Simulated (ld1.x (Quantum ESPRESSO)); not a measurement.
**Transferability test, TM potential for radon**

radon (Rn), norm-conserving Troullier–Martins (Kleinman–Bylander form), made with ld1.x (Quantum ESPRESSO) 7.5 (BP86, scalar-relativistic). Core [Xe] 4f14, reference 5d10 6s2 6p5 (charge +1). Waves: 6s (bound): rc 1.25 bohr; 6p (bound): rc 1.55 bohr; 5d (bound): rc 1.80 bohr. Local part: the d channel. Core correction: none.

Energies are relative to the spin-unpolarised reference configuration 5d10 6s2 6p5; without spin polarisation the order of configurations can differ from experiment.

| valence configuration | charge | ΔE all-electron (eV) | error AE − PS (meV) |
| --- | --- | --- | --- |
| 5d10 6s2 6p6 | 0 | -11.870 | -14 |
| 5d10 6s2 6p4 | +2 | 20.517 | -31 |
| 5d10 6s2 6p3 | +3 | 50.380 | -98 |
| 5d10 6s1 6p6 | +1 | 14.996 | +24 |
| 5d9 6s2 6p6 | +1 | 41.484 | -604 |

Q: What are ΔE and the potential's error for 5d10 6s2 6p5.5?

A: ΔE = -6.965 eV all-electron; the error (AE − PS) is -1.8 meV.

Q: What are ΔE and the potential's error for 5d10 6s2 6p2?

A: ΔE = 90.151 eV all-electron; the error (AE − PS) is -169 meV.

ld1.x printed “convergence not achieved” for 7 of the counted tests; their residual had stalled under 1e-8, short of the target of 1e-14.

Note: ghost states, extra bound levels that the all-electron valence spectrum of the same l lacks: s at -102.5 eV, p at -35.9 eV. A true bound ghost makes a file unfit for plane-wave use.

The calculation behind this needed 3.3 s of wall time on one thread (processor not recorded).
